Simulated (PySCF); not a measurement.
ClGeH4P.
SMILES: `[PH2][GeH2][Cl]`

The closed-shell SCF was solved with PySCF and density fitting under several settings on one GFN2-xTB geometry (grid level 2 and gas phase unless stated).

```json
{"settings": "PBE0/pcSseg-1", "basis functions": "109", "SCF cycles": "10", "E (Eh)": "-2880.2002", "HOMO (eV)": "-7.96", "LUMO (eV)": "-0.51", "dipole (D)": "1.20"}
{"settings": "PBE0/def2-SVPD", "basis functions": "121", "SCF cycles": "10", "E (Eh)": "-2879.9524", "HOMO (eV)": "-7.92", "LUMO (eV)": "-0.73", "dipole (D)": "1.34"}
{"settings": "KT2/def2-SVPD", "basis functions": "121", "SCF cycles": "11", "E (Eh)": "-2895.2797", "HOMO (eV)": "-6.86", "LUMO (eV)": "-1.61", "dipole (D)": "1.35"}
{"settings": "KT2/pcSseg-0, start guess atom", "basis functions": "59", "SCF cycles": "9", "E (Eh)": "-2892.4204", "HOMO (eV)": "-6.90", "LUMO (eV)": "-1.59", "dipole (D)": "1.06"}
```

Q: Estimate the rows for these settings: (1) HF/def2-SVP; (2) PBE0/def2-SVPD, fitting basis def2-qzvpp-jkfit.

A: 
```csv
settings,basis functions,SCF cycles,E (Eh),HOMO (eV),LUMO (eV),dipole (D)
HF/def2-SVP,88,9,-2877.4593,-10.40,3.44,1.25
"PBE0/def2-SVPD, fitting basis def2-qzvpp-jkfit",121,9,-2879.9524,-7.92,-0.73,1.34
```

Q: Over all rows, what range does the HOMO–LUMO gap span?

A: From 5.25 eV (KT2/def2-SVPD) to 13.84 eV (HF/def2-SVP). The functional of the narrowest has no exact exchange, that of the widest 100 % exact exchange.

Q: Compare two rows with the functional PBE0: PBE0/pcSseg-1 and PBE0/def2-SVPD, fitting basis def2-qzvpp-jkfit. Which energy is lower, and by how much?

A: PBE0/pcSseg-1 (109 functions) lies 0.2478 Eh or 155 kcal/mol below PBE0/def2-SVPD, fitting basis def2-qzvpp-jkfit (121 functions). The smaller set gives the lower energy; the two sets aren't nested, so the variational bound doesn't order them by size.

Cycle counts include a coarse-grid stage where the run had one. KT2 was designed for NMR shieldings or shifts; total energies of different functionals aren't comparable.

Conformer computed: `[PH2:1][GeH2:2][Cl:3]`: H–P1–Ge2–Cl3 -47°, H–P1–Ge2–Cl3 45°.

One conformer stands for the species.

Time and hardware: 6 timed runs behind this (inputs of 7 atoms) took 3.8 to 10 s of wall time each (median 6.7 s), on one thread of Arm Neoverse V2. Among them: HF/def2-SVP NMR shielding, 3.8 s; KT2/pcSseg-0 indirect spin-spin coupling, 3.8 s; PBE0/pcSseg-1 NMR shielding, 6.6 s; TDDFT PBE0/def2-SVPD (2 runs), 6.7 to 10 s each. The times give a sense of scale, and aren't a controlled comparison. The hosts were shared with other jobs.
